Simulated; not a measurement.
Kinetic energies: the exact non-interacting value of the Kohn-Sham orbitals and orbital-free approximations, as 100 (|E| - |E exact|)/|E exact|, negative where the magnitude is too small. Species: Mn2+ [Ar] 3d5; Mn [Ar] 3d5 4s2; P [Ne] 3s2 3p3. Calculated with a radial shooting solver on a logarithmic mesh with Libxc functionals: non-relativistic Kohn-Sham, exchange-only PBE, spin-polarised, spherical densities, point nucleus. Every spin shell is full or empty, so the densities are truly spherical. Functionals are evaluated on that one density, not self-consistently.

| functional | Mn2+ | Mn | P |
|---|---|---|---|
| exact (hartree) | 1148.90 | 1149.72 | 340.592 |
| Thomas-Fermi | -6.63 | -6.63 | -7.38 |
| von Weizsacker | -47.23 | -47.28 | -38.08 |
| TF + vW/9 | -0.76 | -0.77 | -0.50 |
| LC94 | -0.01 | -0.02 | +0.19 |
| APBEK | +0.09 | +0.08 | +0.32 |
| revAPBEK | +0.36 | +0.36 | +0.69 |
| Perdew 92 | -0.75 | -0.76 | -0.49 |
| Thakkar | -0.39 | -0.39 | 0.00 |
| LKT | +25.49 | +25.43 | +31.37 |
| PG1 | +20.33 | +20.27 | +25.46 |
| DePristo-Kress | -0.08 | -0.10 | +0.07 |
| Ernzerhof | -0.30 | -0.33 | +0.15 |

Run times: 3 timed runs behind this needed 0.09 to 0.11 s of wall time each, on one thread (processor not recorded).
